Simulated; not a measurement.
WCp(NO)2(OMe) (C₆H₈N₂O₃W). Total charge 0; singlet. Geometry PBE-D4/def2-SVP.

```xyz
20

W     0.454    0.460   -0.322
C    -1.303   -0.129    1.229
C    -0.650    1.082    1.665
C     0.697    0.758    2.010
C     0.886   -0.655    1.788
C    -0.350   -1.187    1.314
H    -2.349   -0.221    0.911
H    -1.114    2.074    1.736
H     1.451    1.455    2.397
H     1.812   -1.219    1.953
H    -0.518   -2.226    1.006
N     2.096    1.240   -0.667
O     3.131    1.825   -0.651
N    -0.424    1.770   -1.273
O    -1.066    2.688   -1.675
O     0.506   -1.099   -1.539
C    -0.582   -1.549   -2.300
H    -1.471   -1.819   -1.675
H    -0.287   -2.463   -2.865
H    -0.918   -0.784   -3.042
```

In the def2 sets W takes a core potential; there is no spin–orbit coupling. Single mean-field runs in def2-TZVP are fitted with def2-universal-jkfit. The restricted singlet is unstable towards broken spin symmetry in Hartree–Fock (as tested in another run); at PBE-D4/def2-SVP, PBE-D4/def2-TZVP, revPBE-D4/def2-TZVP, PBE0-D4/def2-SVP and others this wasn't settled.

(1) Estimate the orbital energies around the gap (eV) with PBE-D4/def2-SVP, PBE-D4/def2-TZVP, revPBE-D4/def2-TZVP, PBE0-D4/def2-SVP, PBE0-D4/def2-TZVP.

Answers

(1) 
```json
{"orbital": "HOMO−13", "PBE-D4/def2-SVP": "-10.49", "PBE-D4/def2-TZVP": "-10.52", "revPBE-D4/def2-TZVP": "-10.46", "PBE0-D4/def2-SVP": "-12.21", "PBE0-D4/def2-TZVP": "-12.18"}
{"orbital": "HOMO−12", "PBE-D4/def2-SVP": "-10.45", "PBE-D4/def2-TZVP": "-10.48", "revPBE-D4/def2-TZVP": "-10.43", "PBE0-D4/def2-SVP": "-12.18", "PBE0-D4/def2-TZVP": "-12.15"}
{"orbital": "HOMO−11", "PBE-D4/def2-SVP": "-10.37", "PBE-D4/def2-TZVP": "-10.41", "revPBE-D4/def2-TZVP": "-10.35", "PBE0-D4/def2-SVP": "-12.10", "PBE0-D4/def2-TZVP": "-12.08"}
{"orbital": "HOMO−10", "PBE-D4/def2-SVP": "-10.33", "PBE-D4/def2-TZVP": "-10.36", "revPBE-D4/def2-TZVP": "-10.29", "PBE0-D4/def2-SVP": "-12.02", "PBE0-D4/def2-TZVP": "-12.00"}
{"orbital": "HOMO−9", "PBE-D4/def2-SVP": "-10.21", "PBE-D4/def2-TZVP": "-10.25", "revPBE-D4/def2-TZVP": "-10.18", "PBE0-D4/def2-SVP": "-11.90", "PBE0-D4/def2-TZVP": "-11.88"}
{"orbital": "HOMO−8", "PBE-D4/def2-SVP": "-9.99", "PBE-D4/def2-TZVP": "-10.02", "revPBE-D4/def2-TZVP": "-9.96", "PBE0-D4/def2-SVP": "-11.68", "PBE0-D4/def2-TZVP": "-11.65"}
{"orbital": "HOMO−7", "PBE-D4/def2-SVP": "-9.97", "PBE-D4/def2-TZVP": "-10.00", "revPBE-D4/def2-TZVP": "-9.94", "PBE0-D4/def2-SVP": "-11.65", "PBE0-D4/def2-TZVP": "-11.62"}
{"orbital": "HOMO−6", "PBE-D4/def2-SVP": "-7.70", "PBE-D4/def2-TZVP": "-7.72", "revPBE-D4/def2-TZVP": "-7.64", "PBE0-D4/def2-SVP": "-9.04", "PBE0-D4/def2-TZVP": "-9.00"}
{"orbital": "HOMO−5", "PBE-D4/def2-SVP": "-7.43", "PBE-D4/def2-TZVP": "-7.45", "revPBE-D4/def2-TZVP": "-7.37", "PBE0-D4/def2-SVP": "-8.71", "PBE0-D4/def2-TZVP": "-8.68"}
{"orbital": "HOMO−4", "PBE-D4/def2-SVP": "-6.86", "PBE-D4/def2-TZVP": "-6.93", "revPBE-D4/def2-TZVP": "-6.86", "PBE0-D4/def2-SVP": "-8.35", "PBE0-D4/def2-TZVP": "-8.35"}
{"orbital": "HOMO−3", "PBE-D4/def2-SVP": "-6.34", "PBE-D4/def2-TZVP": "-6.39", "revPBE-D4/def2-TZVP": "-6.31", "PBE0-D4/def2-SVP": "-7.68", "PBE0-D4/def2-TZVP": "-7.69"}
{"orbital": "HOMO−2", "PBE-D4/def2-SVP": "-6.03", "PBE-D4/def2-TZVP": "-6.08", "revPBE-D4/def2-TZVP": "-6.00", "PBE0-D4/def2-SVP": "-7.07", "PBE0-D4/def2-TZVP": "-7.05"}
{"orbital": "HOMO−1", "PBE-D4/def2-SVP": "-4.98", "PBE-D4/def2-TZVP": "-5.03", "revPBE-D4/def2-TZVP": "-4.94", "PBE0-D4/def2-SVP": "-6.20", "PBE0-D4/def2-TZVP": "-6.18"}
{"orbital": "HOMO", "PBE-D4/def2-SVP": "-4.71", "PBE-D4/def2-TZVP": "-4.79", "revPBE-D4/def2-TZVP": "-4.71", "PBE0-D4/def2-SVP": "-6.00", "PBE0-D4/def2-TZVP": "-6.00"}
{"orbital": "LUMO", "PBE-D4/def2-SVP": "-3.52", "PBE-D4/def2-TZVP": "-3.57", "revPBE-D4/def2-TZVP": "-3.47", "PBE0-D4/def2-SVP": "-2.74", "PBE0-D4/def2-TZVP": "-2.72"}
{"orbital": "LUMO+1", "PBE-D4/def2-SVP": "-1.72", "PBE-D4/def2-TZVP": "-1.77", "revPBE-D4/def2-TZVP": "-1.67", "PBE0-D4/def2-SVP": "-1.10", "PBE0-D4/def2-TZVP": "-1.08"}
{"orbital": "LUMO+2", "PBE-D4/def2-SVP": "-1.58", "PBE-D4/def2-TZVP": "-1.63", "revPBE-D4/def2-TZVP": "-1.53", "PBE0-D4/def2-SVP": "-0.75", "PBE0-D4/def2-TZVP": "-0.75"}
{"orbital": "LUMO+3", "PBE-D4/def2-SVP": "-1.09", "PBE-D4/def2-TZVP": "-1.14", "revPBE-D4/def2-TZVP": "-1.04", "PBE0-D4/def2-SVP": "-0.32", "PBE0-D4/def2-TZVP": "-0.31"}
{"orbital": "LUMO+4", "PBE-D4/def2-SVP": "-0.53", "PBE-D4/def2-TZVP": "-0.64", "revPBE-D4/def2-TZVP": "-0.54", "PBE0-D4/def2-SVP": "0.31", "PBE0-D4/def2-TZVP": "0.24"}
{"orbital": "LUMO+5", "PBE-D4/def2-SVP": "-0.46", "PBE-D4/def2-TZVP": "-0.55", "revPBE-D4/def2-TZVP": "-0.45", "PBE0-D4/def2-SVP": "0.44", "PBE0-D4/def2-TZVP": "0.41"}
```

Wall times with 20 atoms in the input: PBE-D4/def2-SVP single point, 1.7 s; PBE0-D4/def2-SVP single point, 2.1 s; PBE0-D4/def2-TZVP single point, 3.1 s; PBE-D4/def2-TZVP single point, 3.5 s; revPBE-D4/def2-TZVP single point, 3.5 s. They ran on one NVIDIA H100 GPU, with 2 threads of AMD EPYC 7R13. Launch command: `dft run in.yaml --threads 2 --pin off --events-out ev --progress --plain --max-ram 31744MiB --backend cuda --devices 0, --max-vram 18GiB`. This isn't a like-for-like benchmark. The hosts and some GPUs were shared with other jobs. The program was a development build.
